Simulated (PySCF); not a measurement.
**C₆ coefficients of unlike pairs at UHF**

Calculated with PySCF 2.14 from the dipole response of each species, C₆(A,B) = (3/π) ∫ α_A(iu) α_B(iu) du, in atomic units, from isotropic polarisabilities. For ions this is the dispersion term alone; charge-induced terms of lower order in 1/R come first.

```json
{"species": "Fr⁺", "configuration": "[Rn] (1S)", "basis": "aug-cc-pVDZ-X2C (9s8p6d1f)", "relativity": "spin-free X2C", "α (bohr³)": "15.82", "C₆ (like pair)": "111.6"}
{"species": "Ar²⁺", "configuration": "[Ne] 3s2 3p4 (3P)", "basis": "aug-cc-pV(D+d)Z (5s4p3d)", "relativity": "none", "α (bohr³)": "4.808", "C₆ (like pair)": "17.00"}
{"species": "Tc⁺", "configuration": "[Kr] 4d5 5s1 (7S)", "basis": "def2-TZVPPD with the def2 core potential (28 electrons) (6s4p3d2f1g)", "relativity": "core potential", "α (bohr³)": "45.42", "C₆ (like pair)": "332.1"}
{"species": "Pb⁻", "configuration": "[Xe] 4f14 5d10 6s2 6p3 (4S)", "basis": "aug-cc-pwCVTZ-DK3 with one added diffuse shell each of s, d, f type (12s10p9d6f1g)", "relativity": "spin-free X2C", "α (bohr³)": "224.1", "C₆ (like pair)": "4007"}
```

Question: Estimate C₆ for Tc⁺ with Fr⁺.

Answer: The integral gives 178.9. The combination rule 2 C_A C_B / (C_A α_B/α_A + C_B α_A/α_B) gives 170.0 and the geometric mean 192.5.

No spin-orbit coupling is included, so Pb⁻, close to jj coupling, stand for model states.

The other pairs:

```tsv
pair	C₆
Pb⁻, Fr⁺	537.5
Pb⁻, Tc⁺	1106
Pb⁻, Ar²⁺	182.0
Ar²⁺, Fr⁺	42.15
Tc⁺, Ar²⁺	64.18
```
